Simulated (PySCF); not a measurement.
Identify the unknown among the candidates.

All candidates are C2H7BN2.

* NMR, other nuclei: isotropic shieldings of nuclei other than C and H, by class: 123 (1 B), -73 (1 N), 212 (1 N) ppm [GIAO PBE0/pcSseg-1]
* XPS: B1s 195.4, C1s 289.8, C1s 290.8, N1s 404.1, N1s 408.7 eV [ΔSCF SCAN, pcX-2 on the ionised atom, pcseg-1 elsewhere, spin-free X2C]
* 13C NMR: chemical shifts (computed TMS as zero) by class: 137.2 (1 C), 3.9 (1 C) ppm [GIAO PBE0/pcSseg-1]
* UV, first state: lowest singlet excitation: 6.31 eV (196 nm, f = 0.005) [TDDFT PBE0/def2-SVPD]
* Rotational structure: rotational constants A, B, C: 7.059, 3.561, 2.610 GHz [PBE0-D3(BJ)/def2-SVP]
* Couplings: largest of the computed one-bond spin–spin couplings (means over like bonds): 13C–1H +124.1 (×3), 11B–1H +112.0, 13C–11B +73.0, 15N–1H -72.5 (×3), 13C–11B +52.5, 15N–13C -16.2, 15N–11B -4.0 Hz [B3LYP/pcJ-1, spin–dipole term left out for some pairs]
* Dipole: 7.15 D [PBE0/def2-SVPD]

The electronic properties come from PySCF, for the isolated species, density fitting. Levels stand in brackets. Isolated species at its PBE0-D3(BJ)/def2-SVP geometry, gas phase. Each NMR value is the plain mean over a class of atoms that symmetry, rotation or inversion makes alike.

**Question.** Which candidate is it?
A. `C[NH2+][BH2-]C#N`
B. `C[B@@H-]([NH3+])C#N`
C. `B1NCCN1`

**Answer.** B. It is `C[B@@H-]([NH3+])C#N`. Numbering: `[CH3:1][B@@H-:2]([NH3+:3])[C:4]#[N:5]`. 2 carbons fall into 2 classes; from least to most shielded: cyano carbon [C4] (137.2 ppm), sp3 carbon bound to boron [C1] (3.9 ppm). The other shieldings belong to: 123 ppm, four-coordinate boron [B2]; -73 ppm, cyano nitrogen [N5]; 212 ppm, nitrogen bonded to B and 3 H [N3]. The couplings run between: +124.1 Hz, sp3 carbon bound to boron [C1] and its hydrogen (with 2 like pairs); +112.0 Hz, four-coordinate boron [B2] and its hydrogen; +73.0 Hz, cyano carbon [C4] and four-coordinate boron [B2]; -72.5 Hz, nitrogen bonded to B and 3 H [N3] and its hydrogen (with 2 like pairs); +52.5 Hz, sp3 carbon bound to boron [C1] and four-coordinate boron [B2]; -16.2 Hz, cyano nitrogen [N5] and cyano carbon [C4]; -4.0 Hz, nitrogen bonded to B and 3 H [N3] and four-coordinate boron [B2]. The core levels belong to: B1s 195.4 eV, four-coordinate boron [B2]; C1s 289.8 eV, sp3 carbon bound to boron [C1]; C1s 290.8 eV, cyano carbon [C4]; N1s 404.1 eV, cyano nitrogen [N5]; N1s 408.7 eV, nitrogen bonded to B and 3 H [N3]. The hole state at 290.8 eV has ⟨S²⟩ = 0.82 against 0.75, so that value is less sure. S1 is mainly HOMO→LUMO (weight 0.95); the largest Löwdin shares of the orbital it empties are 0.26 on the cyano nitrogen, 0.20 on the four-coordinate boron, 0.19 on the cyano carbon and 0.14 on the B–H hydrogen, of the orbital it fills 0.21 on the four-coordinate boron, 0.18 on an N–H hydrogen, 0.16 on the nitrogen bonded to B and 3 H and 0.14 on an N–H hydrogen. The optimised geometry has point group C1 and is an asymmetric top.

The others, at the same levels:
- `C[NH2+][BH2-]C#N` fails: its computed 13C shifts are 135.2 (1 C), 33.3 (1 C) ppm, core binding energies are B1s 195.2, C1s 290.9, C1s 293.0, N1s 404.1, N1s 408.3 eV and rotational constant A is 9.392 GHz (against 7.059 GHz).
- `B1NCCN1` fails: its computed core binding energies are B1s 195.2, C1s 291.5 (×2), N1s 404.4 (×2) eV, rotational constant A is 7.793 GHz (against 7.059 GHz) and smallest rotational constant is 3.975 GHz (against 2.610 GHz).

Each candidate is one conformer, not necessarily the lowest. The conformers computed, where there is a choice (atom-mapped SMILES and torsion angles):
- `[CH3:1][NH2+:2][BH2-:3][C:4]#[N:5]`: C1–N2–B3–C4 -62°

Run times: 10 timed runs behind this (inputs of 12 atoms) took 6.6 to 63 s of wall time each (median 19 s), on one thread (processor not recorded). For example: PBE0/pcSseg-1 NMR shielding (2 runs), 6.6 to 9.4 s each; PBE0-D3(BJ)/def2-SVP geometry optimisation (3 runs), 9.3 to 21 s each; B3LYP/pcJ-1 indirect spin-spin coupling, 16 s; TDDFT PBE0/def2-SVPD, 63 s. The times give a sense of scale, and aren't a controlled comparison.
